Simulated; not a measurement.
Reactions of CH$_{9}$GeNSi, SMILES `N[CH]([SiH3])[GeH3]`.

Gas-phase electronic energies from the program, PBE0-D4/def2-TZVP geometries. CCSD(T)/CBS adds triple-zeta CCSD(T) − MP2 to the extrapolated MP2 energy (def2 sets, frozen cores). This one scheme is used for every species. DFT in def2-TZVPP. For Ge, Se outer-core shells are correlated without core-valence functions, which leaves a few kJ/mol of doubt a bond. Scalar relativity is left out up to krypton. One conformer a species, not always the lowest.

| reaction | PBE-D4 (eV) | HF/CBS(def2) (eV) | B2PLYP (eV) | CCSD(T)/CBS(def2) (eV) |
| --- | --- | --- | --- | --- |
| `N[CH]([SiH3])[GeH3]` + H₂O → `N[CH](O)[GeH3]` + SiH₄ | 0.73 | 0.62 | 0.71 | 0.86 |
| `N[CH]([SiH3])[GeH3]` + `F[SiH](F)S` → `F[SiH](F)[S][GeH3]` + `NC[SiH3]` | -0.72 | -0.85 | -0.73 | -0.67 |
| `N[CH]([SiH3])[GeH3]` + `C[SiH2]O` → `C[SiH2][O][GeH3]` + `NC[SiH3]` | -0.45 | -0.87 | -0.61 | -0.50 |
| `N[CH]([SiH3])[GeH3]` + `C=CCO` → `C=CC[SiH3]` + `N[CH](O)[GeH3]` | -0.09 | -0.03 | -0.06 | -0.02 |
| `N[CH]([SiH3])[GeH3]` + `N[SiH](O)F` → `O[SiH](F)[NH][GeH3]` + `NC[SiH3]` | -0.17 | -0.44 | -0.27 | -0.20 |
| `N[CH]([SiH3])[GeH3]` + `CC(O)O` → `CC(O)O[SiH3]` + `N[CH2][GeH3]` | -0.73 | -1.11 | -0.91 | -0.83 |
| `N[CH]([SiH3])[GeH3]` + `[OH][Ge][F]` → `[F][Ge][O][SiH3]` + `N[CH2][GeH3]` | -0.89 | -1.37 | -1.12 | -1.04 |
| `N[CH]([SiH3])[GeH3]` + `OP(O)[SeH]` → `O[P](O)[GeH3]` + `NC([SiH3])[SeH]` | 0.50 | 0.57 | 0.54 | 0.58 |
| `N[CH]([SiH3])[GeH3]` + `O[SiH](F)O[SiH2]Cl` → `O[SiH](F)[O][GeH3]` + `NC([SiH3])[SiH2]Cl` | 0.59 | 0.68 | 0.67 | 0.72 |
| `N[CH]([SiH3])[GeH3]` + `[NH2][Zn][OH]` → `[NH2][Zn][O][SiH3]` + `N[CH2][GeH3]` | -0.99 | -1.58 | -1.26 | -1.17 |

Largest T1 diagnostic: 0.017, for `[NH2][Zn][OH]`.

Wall-clock times of runs on species here (3 to 13 atoms): PBE-D4/def2-TZVPP single point (26 runs), 0.25 to 4.2 s each on 2 to 4 threads; PBE0-D4/def2-TZVP vibrational analysis (20 runs), 0.8 s to 3.1 min each on 2 to 4 threads, plus one NVIDIA H100 GPU for one of the runs. They ran on various AMD EPYC, Arm Neoverse and Intel Xeon processors (where recorded). Some hosts and some GPUs were shared, so the times are rough. The program was a development build.
